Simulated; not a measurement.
A set of 12 reactions (atomization), with CCSD(T)/CBS values in kJ/mol:

```tsv
reaction	ΔE
`CO[Si](Cl)(Cl)Cl` → C• + 3 Cl• + 3 H• + O• + Si•	3344.1
`C[N](C)[Mg][SH]` → 2 C• + 7 H• + Mg (atom) + N• + S•	4090.2
`CCOCOC(=O)CC` → 6 C• + 12 H• + 3 O•	8643.6
`C/C=C/CC` → 5 C• + 10 H•	6068.7
`[SiH3]C1(Cl)CC1` → 3 C• + Cl• + 7 H• + Si•	4358.7
`COB(N)Br` → B• + Br• + C• + 5 H• + N• + O•	3883.1
`CB1CS1` → B• + 2 C• + 5 H• + S•	3479.6
`N[SiH2][AlH][SiH2]S` → Al• + 8 H• + N• + S• + 2 Si•	3843.2
`BN=CO` → B• + C• + 4 H• + N• + O•	3134.0
`FBC1(F)C=N1` → B• + 2 C• + 2 F• + 2 H• + N•	3398.7
`OC[SiH2]F` → C• + F• + 5 H• + O• + Si•	3260.9
`C=C1[Se][SiH]1[SiH3]` → 2 C• + 6 H• + Se• + 2 Si•	3774.1
```

Computed with an electronic-structure code on PBE0-D4/def2-TZVP structures; ΔE is electronic, products minus reactants. CCSD(T)/CBS is the MP2 limit (def2-TZVPP, def2-QZVPP) plus CCSD(T) − MP2 in def2-TZVPP, frozen cores. This one scheme is used for every species, atoms too. Functionals use def2-TZVPP. B3LYP here is the variant with VWN-RPA as its local correlation; programs differ in this. Open shells (•) are unrestricted, without spin–orbit coupling. Spin–orbit coupling would lower the free atoms: a little for Al, B, C, Cl, F, O, S, Si; clearly for Br, Se. Bonds to Br, Mg, Se are less sure, by a few kJ/mol each and by 10 to 20 or more in all where they break to atoms, as the def2 sets lack core-valence functions. Scalar relativity is left out up to krypton. Each species was taken in one conformer, which may not be the lowest. Close contacts that the SMILES don't draw, and that count in the energies: S···Al 2.50 Å in `N[SiH2][AlH][SiH2]S`.

Give the mean, mean absolute and largest difference (level minus CCSD(T)/CBS, kJ/mol) for: PBE-D4, B3LYP-D4, ωB97X-V, ωB97M-V, B2PLYP, PBE, PBE0, HF/def2-TZVPP, SCS-MP2/def2-TZVPP, CCSD/def2-TZVPP, HF/def2-QZVPP, MP2/def2-QZVPP, HF/CBS(def2), CCSD/CBS(def2). (Best estimate.)

The program gave:
```tsv
level	mean	mean absolute	largest
PBE-D4	99.4	99.4	245.8
B3LYP-D4	0.0	18.4	-45.1
ωB97X-V	16.7	17.2	36.1
ωB97M-V	16.3	20.6	42.2
B2PLYP	-45.1	45.6	-81.4
PBE	75.4	81.3	204.0
PBE0	0.2	31.9	-65.5
HF/def2-TZVPP	-1167.4	1167.4	-2389.2
SCS-MP2/def2-TZVPP	-62.3	62.3	-105.3
CCSD/def2-TZVPP	-181.7	181.7	-341.0
HF/def2-QZVPP	-1161.8	1161.8	-2381.2
MP2/def2-QZVPP	30.1	40.4	109.4
HF/CBS(def2)	-1160.9	1160.9	-2379.8
CCSD/CBS(def2)	-67.3	67.3	-135.9
```

The largest T1 diagnostic in the set is 0.018, for Al• (customary mark 0.045).

CCSD(T)/CBS is a level of theory with its own doubt, and the functionals carry their triple-zeta basis error, so these figures describe this set and don't rank the functionals.

Wall times of runs on species here (8 to 21 atoms): PBE-D4/def2-TZVPP single point (12 runs), 1.4 to 10 s each on 2 to 4 threads, plus one NVIDIA H100 GPU for one of the runs; wB97X-V/def2-TZVPP single point (12 runs), 4.1 to 12 s each on 2 to 4 threads, plus one NVIDIA H100 GPU for one of the runs; MP2/def2-QZVPP single point (12 runs), 3.5 to 40 s each on 2 to 4 threads, plus one NVIDIA H100 GPU for 2 of the runs; PBE0-D4/def2-TZVP vibrational analysis (9 runs), 79 s to 3.9 min each on 2 to 4 threads. They ran on various AMD EPYC, Arm Neoverse and Intel Xeon processors (where recorded). Some hosts and some GPUs were shared, so the times are rough. The program was a development build.
